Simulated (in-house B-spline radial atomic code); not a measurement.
Ionisation energies along the 39-electron series, configuration [Kr] 4d3, as differences of self-consistent energies. Dirac energy differences include first-order Breit, QED and recoil terms. NIST's values go from ground level to ground level; the uncertainty of those that are theory runs from under 0.1 % in few-electron ions to several per cent in heavy many-electron ones. Computed with a radial B-spline atomic code at the basis-set limit: Dirac-Hartree-Fock, average of the configuration, finite nuclei.

For ions that NIST doesn't list, the configuration is carried over from the isoelectronic series.

| ion | configuration after | ionisation energy (eV) | IE/(q+1)² (eV) | Breit and QED recoil part (eV) | tabulated value (eV) | tabulated kind | computed minus tabulated (eV) |
| --- | --- | --- | --- | --- | --- | --- | --- |
| Hs69+ | [Kr] 4d2 | 5038.2 | 1.0282 | -4.4199 | 5110 | tabulated theory | -72 |
| Mt70+ | [Kr] 4d2 | ? | ? | ? | ? | tabulated theory | ? |
| Ds71+ | [Kr] 4d2 | ? | ? | ? | ? | tabulated theory | ? |
| Rg72+ | [Kr] 4d2 | ? | ? | ? | - | - | - |
| Cn73+ | [Kr] 4d2 | 5592.7 | 1.0213 | -5.1798 | - | - | - |
| Fl75+ | [Kr] 4d2 | 5881.1 | 1.0182 | -5.5893 | - | - | - |
| Mc76+ | [Kr] 4d2 | 6028.1 | 1.0167 | -5.8014 | - | - | - |
| Lv77+ | [Kr] 4d2 | 6177.0 | 1.0153 | -6.0184 | - | - | - |
| Ts78+ | [Kr] 4d2 | 6327.7 | 1.0139 | -6.2405 | - | - | - |
| Og79+ | [Kr] 4d2 | 6480.3 | 1.0125 | -6.4676 | - | - | - |

Fill in the row of Mt70+.

ionisation energy (eV): 5174.0; IE/(q+1)² (eV): 1.0264; Breit and QED recoil part (eV): -4.6025; tabulated value (eV): 5250; computed minus tabulated (eV): -76.

Fill in the row of Ds71+.

ionisation energy (eV): 5311.8; IE/(q+1)² (eV): 1.0246; Breit and QED recoil part (eV): -4.79; tabulated value (eV): 5400; computed minus tabulated (eV): -88.

Fill in the row of Rg72+.

ionisation energy (eV): 5451.3; IE/(q+1)² (eV): 1.023; Breit and QED recoil part (eV): -4.9824.

Where a p, d or f electron is removed, the computed value is a mean over both j, so it misses the tabulated one by a part of the spin-orbit splitting; averaging over terms and missing correlation add to the gap, relatively most at low charge.

Timing: 20 timed runs behind this took 0.44 to 1.2 s of wall time each (median 0.7 s), on one thread (processor not recorded).
